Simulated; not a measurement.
A set of 12 reactions (hydrogenolysis), with CCSD(T)/CBS values in kJ/mol:

```
                                                        reaction     ΔE
`[OH][Ge]([OH])([OH])[SiH3]` + H₂ → `[OH][GeH]([OH])[OH]` + SiH₄   -3.8
                `C[SiH](F)[SiH2]O` + H₂ → `C[SiH2][SiH2]O` + H–F  108.4
                   `[NH2][SnH2][NH2]` + H₂ → `[NH2][SnH3]` + NH₃  -15.0
                             `CB[SiH2]O` + H₂ → `CB[SiH3]` + H₂O   57.6
                            `C[SiH](O)F` + H₂ → `C[SiH2]O` + H–F  141.1
             `OC[SiH]1C[SiH2]1` + H₂ → `C1[SiH2][SiH2]1` + CH₃OH  -61.3
         `NC[SiH2][NH][AlH2]` + H₂ → `[AlH2][NH][SiH3]` + CH₃NH₂  -28.2
             `[NH2][AlH][SiH2]O` + H₂ → `[NH2][AlH][SiH3]` + H₂O   45.8
                        `CC([SeH])[TeH]` + H₂ → H₂Te + `CC[SeH]`  -49.4
                               `C=CB(C)Cl` + H₂ → `C=CBCl` + CH₄  -19.2
                        `C[Se][GeH3]` + H₂ → `[GeH3][SeH]` + CH₄  -72.6
                   `Cl[Si](Cl)(Cl)I` + H₂ → `Cl[SiH](Cl)I` + HCl   69.8
```

Calculated with an electronic-structure code (gas phase, PBE0-D4/def2-TZVP geometries, no zero-point term in ΔE). CBS: MP2 limit from def2 TZ/QZ plus the TZ coupled-cluster correction, frozen cores. This one scheme is used for every species. Functionals use def2-TZVPP. B3LYP here is the variant with VWN-RPA as its local correlation; programs differ in this. def2 core potentials past Kr. For Ge, I, Se, Sn, Te outer-core shells are correlated without core-valence functions, which leaves a few kJ/mol of doubt a bond. Scalar relativity is left out up to krypton. Each species was taken in one conformer, which may not be the lowest. Close contacts that the SMILES don't draw, and that count in the energies: H···Si 1.64 Å in `OC[SiH]1C[SiH2]1`.

Problem. Give the mean, mean absolute and largest difference (level minus CCSD(T)/CBS, kJ/mol) for: PBE-D4, r2SCAN-D4, PBE0-D4, ωB97M-V, r2SCAN, B3LYP, MP2/def2-TZVPP, CCSD/def2-TZVPP, CCSD(T)/def2-TZVPP, HF/def2-QZVPP, MP2/def2-QZVPP, HF/CBS(def2), MP2/CBS(def2), CCSD/CBS(def2). (Best estimate.)

Solution. The calculation gave: 
```tsv
level	mean	mean absolute	largest
PBE-D4	1.3	5.5	17.1
r2SCAN-D4	1.9	4.9	-10.9
PBE0-D4	-3.4	4.8	-12.2
ωB97M-V	-0.1	4.6	-13.2
r2SCAN	0.5	4.4	-13.3
B3LYP	-9.3	10.0	-28.2
MP2/def2-TZVPP	3.3	3.8	7.8
CCSD/def2-TZVPP	-7.6	7.6	-17.5
CCSD(T)/def2-TZVPP	-3.2	3.3	-8.3
HF/def2-QZVPP	-21.7	22.9	-51.9
MP2/def2-QZVPP	5.3	5.3	12.8
HF/CBS(def2)	-21.6	22.9	-52.0
MP2/CBS(def2)	6.5	6.5	16.1
CCSD/CBS(def2)	-4.4	4.4	-9.2
```

The largest T1 diagnostic in the set is 0.014, for `OC[SiH]1C[SiH2]1` (customary mark 0.02).

CCSD(T)/CBS is a level of theory with its own doubt, and the functionals carry their triple-zeta basis error, so these figures describe this set and don't rank the functionals.

Wall-clock times of runs on species here (2 to 14 atoms): PBE-D4/def2-TZVPP single point (34 runs), 0.1 to 7 s each on 2 to 4 threads; r2SCAN-D4/def2-TZVPP single point (34 runs), 0.2 to 12 s each on 2 to 4 threads; B97M-V/def2-TZVPP single point (31 runs), 0.15 to 20 s each on 2 to 4 threads; wB97M-V/def2-TZVPP single point (34 runs), 0.15 to 28 s each on 2 to 4 threads; PBE0-D4/def2-TZVP relaxation (34 runs), 0.15 s to 3.1 min each on 2 to 4 threads, plus one NVIDIA H100 GPU for one of the runs; PBE0-D4/def2-TZVP vibrational analysis (31 runs), 0.15 s to 11 min each on 2 to 4 threads. They ran on various AMD EPYC and Arm Neoverse processors (where recorded). Some hosts and some GPUs were shared, and the program was a development build.
